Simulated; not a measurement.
All-electron atom: No49+ in [Kr] 4d10 4f7.

Method: scalar-relativistic Kohn-Sham, BLYP, spin-polarised, spherical densities, finite nucleus; open shells are filled with parallel spins first (spin-orbit coupling, left out, can overturn this in heavy ions); Fermi nuclear charge, rms radius 5.9 fm (estimated from 0.836 A^(1/3) + 0.57 fm); computed with a radial shooting solver on a logarithmic mesh with Libxc functionals.

Energy parts (hartree):
part                       energy
total                 -34996.0605
kinetic                43581.2942
electron-nucleus      -86182.6759
Hartree                 8087.2025
exchange-correlation    -481.8814

Orbitals (lengths in bohr, moments of r in powers of bohr; <r^-3> diverges for s and p1/2; r(90%) holds 90 % of the orbital's charge):
orbital  occ.  eigenvalue (hartree)  <r^-3>  r(90%)      <r>
1s up       1             -5592.157       -  0.0218  0.01161
1s down     1             -5592.158       -  0.0218  0.01161
2s up       1             -1154.778       -  0.0765  0.04869
2s down     1             -1154.761       -  0.0765  0.04868
2p up       3             -935.8950   74780  0.0770  0.04690
2p down     3             -935.8768   74790  0.0770  0.04689
3s up       1             -359.5156       -   0.185   0.1256
3s down     1             -359.0597       -   0.185   0.1255
3p up       3             -299.9273   19100   0.198   0.1321
3p down     3             -299.4210   19150   0.197   0.1320
3d up       5             -256.6729    1907   0.186   0.1208
3d down     5             -256.2754    1913   0.186   0.1206
4s up       1             -149.4746       -   0.372   0.2613
4s down     1             -148.8122       -   0.372   0.2616
4p up       3             -129.0152    5903   0.404   0.2819
4p down     3             -128.4186    5867   0.405   0.2824
4d up       5             -112.1262   570.3   0.416   0.2849
4d down     5             -111.5323   565.9   0.417   0.2856
4f up       7             -96.58509   139.5   0.396   0.2647
4f down     0             -95.86779   138.9   0.397   0.2655
5s up       0             -80.19914       -   0.654   0.4703
5s down     0             -79.89424       -   0.656   0.4717
5p up       0             -71.73305    2318   0.708   0.5075
5p down     0             -71.48151    2294   0.711   0.5094

The highest occupied level is 4f up at -2628.2 eV. For comparison, the ionisation energy in NIST's Atomic Spectra Database is 2570 eV (theoretical). In exact Kohn-Sham theory the highest level is minus the ionisation energy, but local and semilocal functionals leave it too shallow, through self-interaction and a potential that decays too fast; potentials with the right tail come closer. The electron density at the nucleus is 1.634e+07 e/bohr^3 (large components only). The density falls to 0.001 e/bohr^3 at r = 0.86 bohr. Spin moment in Bohr magnetons: 7. Summed over all electrons, <r^2> = 2.534 bohr^2, which gives a Langevin (diamagnetic) susceptibility term of -2.01 x 10^-6 cm^3/mol. The spin density at the nucleus is -284.6 e/bohr^3 (1s 0.6, 2s -67.5, 3s -622.5, 4s 404.8).

The run behind this took 0.28 s (wall time) on one thread (processor not recorded).
